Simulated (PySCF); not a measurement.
B(Cl)2(OSiH3) (BCl2H3OSi), SMILES [SiH3]OB(Cl)Cl. Atoms are numbered in the order given.

```xyz
8

B     -0.0950     0.4954     0.0000
Cl    -0.9115     2.0570     0.0000
Cl     1.6842     0.4503     0.0000
O     -0.8058    -0.6336     0.0000
Si    -0.3827    -2.2753     0.0000
H      0.4036    -2.5793     1.2234
H      0.4036    -2.5793    -1.2234
H     -1.6644    -3.0206     0.0000
```
Charge 0, spin multiplicity 1.

Coordinates come from a B3LYP-D3(BJ)/def2-SVP optimisation. This is a generated structure with no PubChem entry under its InChIKey; it may be hypothetical. Other conformers were not sampled.

Computed with PySCF with HF/def2-TZVP.

ESP charges are fitted to the potential on shells at 1.4 to 2.0 van der Waals radii. Atomic charges (e):

```json
[
 {"atom": "B1", "ESP fit": "0.38", "IAO": "0.45", "Löwdin": "-1.44", "Mulliken": "0.49", "meta-Löwdin": "0.43"},
 {"atom": "Cl2", "ESP fit": "-0.15", "IAO": "-0.12", "Löwdin": "0.54", "Mulliken": "-0.15", "meta-Löwdin": "-0.12"},
 {"atom": "Cl3", "ESP fit": "-0.15", "IAO": "-0.15", "Löwdin": "0.52", "Mulliken": "-0.18", "meta-Löwdin": "-0.15"},
 {"atom": "O4", "ESP fit": "-0.34", "IAO": "-0.72", "Löwdin": "0.20", "Mulliken": "-0.51", "meta-Löwdin": "-0.68"},
 {"atom": "Si5", "ESP fit": "0.54", "IAO": "1.07", "Löwdin": "0.34", "Mulliken": "0.47", "meta-Löwdin": "0.93"},
 {"atom": "H6", "ESP fit": "-0.09", "IAO": "-0.18", "Löwdin": "-0.05", "Mulliken": "-0.04", "meta-Löwdin": "-0.14"},
 {"atom": "H7", "ESP fit": "-0.09", "IAO": "-0.18", "Löwdin": "-0.05", "Mulliken": "-0.04", "meta-Löwdin": "-0.14"},
 {"atom": "H8", "ESP fit": "-0.10", "IAO": "-0.17", "Löwdin": "-0.05", "Mulliken": "-0.04", "meta-Löwdin": "-0.13"}
]
```

Question: Give the Mayer and Wiberg (Löwdin basis) orders of the bonds. (An estimate is asked for; the answer gives what the named calculation found.)

Answer: 
```tsv
bond	Mayer	Wiberg
B1–Cl2	1.22	2.12
B1–Cl3	1.16	2.05
B1–O4	1.30	1.99
O4–Si5	0.92	1.28
Si5–H6	0.97	0.96
Si5–H7	0.97	0.96
Si5–H8	0.98	0.97
```
